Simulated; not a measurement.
Tuning the range parameter of LC-ωPBE so that −HOMO meets the ionisation energy; basis def2-SVP. System: Sn(vinyl)(NHEt)3 (C₈H₂₁N₃Sn). The state is a singlet with charge 0. Geometry: PBE-D4/def2-SVP. The ionised state is a doublet.

Geometry of the singlet:

Cartesian coordinates in Å:
```
Sn 0.0824 -0.0175 0.0088
C 2.1399 -0.0147 0.6557
C 2.4606 -0.5245 1.8603
H 2.9264 0.4104 0.0062
H 1.6912 -0.9498 2.5293
H 3.5021 -0.5376 2.2325
N -0.8417 -1.3254 1.3153
C -2.2954 -1.3048 1.4393
C -3.0718 -1.9311 0.2748
H -0.4806 -2.2844 1.2345
H -2.5844 -1.8164 2.3879
H -2.6084 -0.2444 1.5528
H -2.8950 -1.3685 -0.6675
H -4.1664 -1.9298 0.4631
H -2.7616 -2.9844 0.1039
N -0.1609 -0.3488 -2.0290
C 1.0183 -0.4469 -2.8837
C 1.8462 -1.7317 -2.7507
H -0.8015 -1.1358 -2.1977
H 0.7014 -0.3302 -3.9481
H 1.6714 0.4333 -2.6836
H 2.2440 -1.8442 -1.7192
H 2.7070 -1.7419 -3.4529
H 1.2242 -2.6264 -2.9690
N -1.0095 1.7040 0.3165
C -0.6523 2.6415 1.3745
C 0.5882 3.5048 1.1136
H -1.1758 2.1788 -0.5799
H -1.5240 3.3109 1.5713
H -0.5107 2.0669 2.3173
H 1.4944 2.8726 0.9992
H 0.7737 4.2193 1.9437
H 0.4687 4.0966 0.1807
```

In the def2 sets Sn takes a core potential; there is no spin–orbit coupling.

```json
{"ω (1/bohr)": "0.1", "HOMO (eV)": "-6.12", "LUMO (eV)": "0.12", "vertical IE (eV)": "7.09", "HOMO + IE (eV)": "0.98"}
{"ω (1/bohr)": "0.15", "HOMO (eV)": "-6.72", "LUMO (eV)": "0.66", "vertical IE (eV)": "7.28", "HOMO + IE (eV)": "0.55"}
{"ω (1/bohr)": "0.3", "HOMO (eV)": "-8.10", "LUMO (eV)": "1.65", "vertical IE (eV)": "7.93", "HOMO + IE (eV)": "-0.18"}
```

(1) Estimate the row for 0.2 bohr⁻¹.

(2) Where does the tuning condition hold?

Answers

(1) 
```csv
ω (1/bohr),HOMO (eV),LUMO (eV),vertical IE (eV),HOMO + IE (eV)
0.2,-7.25,1.09,7.51,0.26
```

(2) Near ω = 0.26 bohr⁻¹, by linear interpolation.

Run times: 8 timed runs behind this (inputs of 33 atoms) needed 4.4 to 7.5 s of wall time each (median 6.3 s), on one NVIDIA H100 GPU, with 2 threads of AMD EPYC 7R13. Launch command: `dft run in.yaml --threads 2 --pin off --events-out ev --progress --plain --max-ram 32768MiB --backend cuda --devices 0, --max-vram 18GiB`. The hosts and some GPUs were shared with other jobs. The program was a development build.
